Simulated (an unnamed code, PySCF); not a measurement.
C$_{4}$H$_{11}$BN$_{2}$ (SMILES C=CB(N)N(C)C), singlet, at a GFN2-xTB geometry, with bond 16-12 at 1.4 times its length. Base run: CASSCF(2,3)/STO-3G run with PySCF.

Here is a job for PySCF.
```python
from pyscf import gto, scf, mcscf
import numpy

mol = gto.M(
    atom='''
B    -0.22185280    0.38911999   -0.20729103
C     0.57781717    0.22646587   -1.55722188
C     0.02706228    0.01410910   -2.74366124
H     1.65979685    0.31936178   -1.52408472
H     0.60176124   -0.07534153   -3.65443369
H    -1.04047048   -0.09726937   -2.85704803
N    -1.34362180    1.23827781   -0.22299903
H    -1.61771171    1.72478500   -1.05645279
H    -1.95821215    1.40875750    0.55215501
N     0.19941763   -0.27838473    0.96207075
C     1.23073434   -1.28716985    0.97104322
C    -0.39877147   -0.12360063    2.26558331
H     2.04922459   -1.00246322    1.64376302
H     0.82863201   -2.24652672    1.31891701
H     1.62782953   -1.42621159   -0.02973233
H    -1.21507172   -1.36524060    2.65760462
H     0.38107714    0.01804107    3.02234600
H    -1.05244488    0.74367504    2.28746485
''',
    basis='sto-3g',
    verbose=4,
)

mf = scf.RHF(mol)
mf.kernel()
mc = mcscf.CASSCF(mf, 3, 2)
mc.fix_spin_(ss=0.0)
mc.kernel()
occ = numpy.linalg.eigvalsh(mc.fcisolver.make_rdm1(mc.ci, mc.ncas, mc.nelecas))[::-1]
ss = mc.fcisolver.spin_square(mc.ci, mc.ncas, mc.nelecas)[0]
print('natural occupations', occ.round(4), ' <S^2>', round(ss, 4))
```

Programs used: unnamed code, PySCF; a row that names a program was run with it.

Each row names what was changed in the base input (with any setting that the change needs).

| change | ΔE vs base (mEh) | natural occupations | <S^2> of the state | outcome |
|---|---|---|---|---|
| base | 0.000 | 1.91 0.09 0.00 | 0.00 | converged |
| correction = SC-NEVPT2 | -346.3 | 1.91 0.09 0.00 | 0.00 | converged |
| orbitals = fixed (CASCI); correction = SC-NEVPT2 | -330.3 | 2.00 0.00 0.00 | 0.00 | converged |
| start = MP2 natural orbitals | -1.533 | 1.88 0.12 0.00 | 0.00 | converged |
| code = unnamed; correction = SC-NEVPT2, all electrons | [?] | - | - | converged |
| active space = 6 electrons, 6 orbitals | -50.451 | 1.99 1.91 1.88 0.12 0.09 0.01 | 0.00 | converged |
| fix_spin_ = off | 0.000 | 1.91 0.09 0.00 | 0.00 | converged |
| active space = 6 electrons, 5 orbitals | [?] | [?] | 0.00 | converged |
| orbitals = fixed (CASCI) | 38.544 | 2.00 0.00 0.00 | 0.00 | converged |
| active space = 10 electrons, 9 orbitals | [?] | [?] | 0.00 | converged |
| solver = newton | - | - | - | not converged |

**Question.** Some entries are withheld; supply them.

**Answer.** 
- code = unnamed; correction = SC-NEVPT2, all electrons, ΔE vs base (mEh): -342.1
- active space = 6 electrons, 5 orbitals, ΔE vs base (mEh): -41.957
- active space = 6 electrons, 5 orbitals, natural occupations: 2.00 1.91 1.88 0.12 0.09
- active space = 10 electrons, 9 orbitals, ΔE vs base (mEh): -71.722
- active space = 10 electrons, 9 orbitals, natural occupations: 1.99 1.99 1.98 1.91 1.88 0.12 0.09 0.02 0.01

Active orbitals are taken around the Fermi level unless the row says otherwise; CASSCF can end in different local minima, and two programs can end on different orbitals. State-averaged rows give the lowest state.
